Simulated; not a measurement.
The numbers below are computed, except where a source is named.
Ar+, 17 electrons, occupied as [Ne] 3p5 3d2 (not the ground configuration).

Code: a radial shooting solver on a logarithmic mesh with Libxc functionals. Model: scalar-relativistic Kohn-Sham, exchange-only LDA, spin-polarised, spherical densities, finite nucleus; open shells are filled with parallel spins first; Fermi nuclear charge, rms radius 3.4274 fm.

Energy parts (hartree):
part                   energy
total              -523.44442
kinetic             526.75843
electron-nucleus  -1241.08221
Hartree             218.11746
exchange            -27.23809

Orbitals (lengths in bohr, moments of r in powers of bohr):
| orbital | occ. | eigenvalue (hartree) | <r^2> | <r> |
|---|---|---|---|---|
| 1s up | 1 | -115.1686 | 0.009934 | 0.08594 |
| 1s down | 1 | -115.1596 | 0.009933 | 0.08593 |
| 2s up | 1 | -11.67489 | 0.2046 | 0.4152 |
| 2s down | 1 | -11.65206 | 0.2039 | 0.4146 |
| 2p up | 3 | -9.25356 | 0.1765 | 0.3767 |
| 2p down | 3 | -9.23055 | 0.1756 | 0.3760 |
| 3p up | 3 | -1.00133 | 2.565 | 1.476 |
| 3p down | 2 | -0.88404 | 2.602 | 1.485 |
| 3d up | 2 | -0.26339 | 6.471 | 2.250 |
| 3d down | 0 | -0.16154 | 8.429 | 2.517 |

The highest occupied level is 3d up at -7.167 eV. The density falls to 0.001 e/bohr^3 at r = 3.99 bohr. Spin moment in Bohr magnetons: 3.

Time and hardware: the calculation behind this took 0.1 s on one thread (processor not recorded).
